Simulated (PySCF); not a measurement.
Species: C₈H₇N.
Geometry (GFN2-xTB, Å), atoms numbered from 1 in this order:
```
atom  x, y, z in Å
C1    -2.1515    2.3836    0.0548
C2    -1.1774    1.6861   -0.0205
C3    -0.0386    0.8417   -0.1038
N4     1.1234    1.4261   -0.3783
C5     2.2022    0.6738   -0.4644
C6     2.1857   -0.7008   -0.2822
C7     0.9731   -1.3092    0.0045
C8    -0.1778   -0.5422    0.1010
C9    -1.5125   -1.1417    0.4065
H10   -2.9958    3.0039    0.1182
H11    3.1193    1.2022   -0.6902
H12    3.0928   -1.2798   -0.3621
H13    0.9200   -2.3791    0.1541
H14   -1.9232   -0.7074    1.3175
H15   -2.2142   -0.9295   -0.3995
H16   -1.4332   -2.2189    0.5331
```

Method used: PySCF 2.14.0, density-fitted response routines, TDDFT PBE0/def2-SVPD, vertical, gas phase, core orbitals frozen in the response.

Ground-to-excited transition dipoles (e·a0, same axes as the geometry; the sign carries no meaning), for the states with f of 0.002 or more among the lowest 6:

| state | E (eV) | μx | μy | μz |
| --- | --- | --- | --- | --- |
| S2 | 4.974 | 1.013 | -0.778 | -0.071 |
| S5 | 5.477 | 0.453 | -0.835 | 0.032 |
| S6 | 6.299 | -0.905 | -0.608 | 0.234 |

Task: What oscillator strength does each state have?

Result: f = (2/3) ΔE |μ|² with ΔE in hartree (27.2114 eV).

```tsv
state	|μ|² (au)	|μ| (D)	f
S2	1.636	3.25	0.199
S5	0.903	2.42	0.121
S6	1.244	2.83	0.192
```

Task: Label these states by symmetry in Cs.

Result: From a totally symmetric ground state, an allowed state transforms like the component of the dipole operator along its μ. Polarised in the mirror plane, so A′: S2, S5 and S6.

Task: What angle do the transition dipoles of S2 and S6 make?

Result: |cos θ| = |μa·μb| / (|μa| |μb|) = 0.32, so θ ≈ 71° (taken between 0 and 90°, since the signs are arbitrary).

Task: How is the summed strength of these states shared among x, y and z?

Result: (2/3) Σ ΔE μα² gives 0.279 for x, 0.224 for y and 0.009 for z, 0.512 in all.

Task: What peak molar absorption coefficient would the strongest computed level give as a lone Gaussian band 0.4 eV wide at half height?

Result: ε(max) = 2.175×10⁸ f / FWHM, with the width in cm⁻¹. S2: 2.175×10⁸ × 0.1994 / 3226 ≈ 13000 L mol⁻¹ cm⁻¹.

Run time: the TDDFT PBE0/def2-SVPD run behind this (16 atoms in its input) took 41 s on one thread of Arm Neoverse V2, with a peak memory of 0.95 GiB. The host was shared, so the time is rough.
